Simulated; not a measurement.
Reactions of `[NH2][Cd][SH]`.

Gas-phase electronic energies from the program, PBE0-D4/def2-TZVP geometries. CCSD(T)/CBS is the MP2 limit (def2-TZVPP, def2-QZVPP) plus CCSD(T) − MP2 in def2-TZVPP, frozen cores. This one scheme is used for every species. def2 core potentials past Kr. For Cd outer-core shells are correlated without core-valence functions, which leaves a few kJ/mol of doubt a bond. One conformer a species, not always the lowest.

Question: Order these by ΔE at CCSD(T)/CBS, lowest first. (Estimate.)
A. `[NH2][Cd][SH]` + `C[Si]S` → `[CH3][Cd][SH]` + `N[Si]S`
B. `[NH2][Cd][SH]` + `CSB(C)O` → `C[S][Cd][NH2]` + `CB(O)S`
C. `[NH2][Cd][SH]` + `CCB(O)CC` → `C[CH2][Cd][NH2]` + `CCB(O)S`
D. `[NH2][Cd][SH]` + `[NH2][Al]([F])[F]` → `[NH2][Cd][NH2]` + `[F][Al]([F])[SH]`
E. `[NH2][Cd][SH]` + `ClB1C[SiH2]1` → `[SH][Cd][Cl]` + `NB1C[SiH2]1`
F. `[NH2][Cd][SH]` + `CO[SiH](Cl)OC` → `C[O][Cd][NH2]` + `CO[SiH](S)Cl`
G. `[NH2][Cd][SH]` + `C[Si](O)(O)[SiH3]` → `[NH2][Cd][OH]` + `C[Si](O)([SiH3])S`
H. `[NH2][Cd][SH]` + `F[SiH2]S[SiH3]` → `[F][Cd][SH]` + `N[SiH2]S[SiH3]`

Answer: E (-174.1 kJ/mol), A (-99.2 kJ/mol), B (+17.1 kJ/mol), H (+34.6 kJ/mol), C (+47.8 kJ/mol), D (+86.6 kJ/mol), G (+116.0 kJ/mol), F (+148.5 kJ/mol).

Largest T1 diagnostic: 0.016, for `C[O][Cd][NH2]`.

Wall times of runs on species here: PBE0-D4/def2-TZVP vibrational analysis (20 runs), 13 s to 8.5 min each. They ran on 2 to 4 threads of various AMD EPYC, Arm Neoverse and Intel Xeon processors (where recorded), plus one NVIDIA H100 GPU for one of the runs. Some shared hosts and GPUs; development build.
